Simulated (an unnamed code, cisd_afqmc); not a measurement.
System: Al₂, charge 0, triplet. Al2 (SMILES [Al][Al], triplet).
B3LYP-D3(BJ)/def2-TZVP minimum from the unnamed code:
```xyz
2

Al     0.0000     0.0000    -1.3777
Al     0.0000     0.0000     1.3777
```
Charge 0, spin multiplicity 3.

Atomisation energy term by term, kcal/mol (programs: unnamed code, cisd_afqmc). UHF or UKS for unpaired electrons; spin-orbit terms are left out. Correlated methods leave the cores frozen. Rows without X2C or -DK are non-relativistic. AFQMC is phaseless with a CISD trial state; ± is one standard error, without the phaseless bias. Outlying blocks are dropped, and bars are widened where a walk drifts. Over all cases where full CI ran beside it in this data, AFQMC minus full CI had a median of +0.1 mEh and passed +0.4 mEh in a tenth of the cases. CBS(X,Y): correlation extrapolated as X^-3, Hartree-Fock from the larger set (Q,5: extrapolated as (X+1)exp(-9√X)). A bracket is a step between two methods taken in the basis named. 'core' is core correlation in cc-pwCVTZ (1s frozen past Ne), 'X2C' scalar relativity in cc-pVTZ-DK, both at CCSD(T). Full CI freezes restricted core orbitals, also for open shells; the composite that ends in it estimates full CI at the basis-set limit. For partners of very few electrons the exact lower level stands in for a higher one. The UHF reference of Al2 ([Al][Al], triplet) is spin-contaminated (<S^2> up to 0.04 over the pure value in the sets run).

```csv
term,basis,kcal/mol
Hartree-Fock,"CBS(cc-pV(Q+d)Z,cc-pV(5+d)Z)",18.61
CCSD correlation,"CBS(cc-pV(Q+d)Z,cc-pV(5+d)Z)",11.64
(T),"CBS(cc-pV(Q+d)Z,cc-pV(5+d)Z)",2.94
CCSDT(Q) - CCSD(T),cc-pV(5+d)Z,0.70
FCI - CCSDT(Q),cc-pV(D+d)Z,0.04
core correlation,cc-pwCVTZ,-0.07
scalar relativity,"X2C, cc-pVTZ-DK",-0.11
minus zero-point energy,"B3LYP-D3(BJ)/def2-TZVP, harmonic",-0.37
sum: D0,,33.4
```

The step beyond CCSD(T) by other levels: FCI in cc-pV(D+d)Z 0.77; CCSDTQ in cc-pV(D+d)Z 0.76; AFQMC/CISD in cc-pV(D+d)Z 0.28 ± 0.17; CCSDT(Q) in cc-pV(D+d)Z 0.73; CCSDT(Q) in cc-pV(T+d)Z 0.74; CCSDT(Q) in cc-pV(Q+d)Z 0.72 kcal/mol.
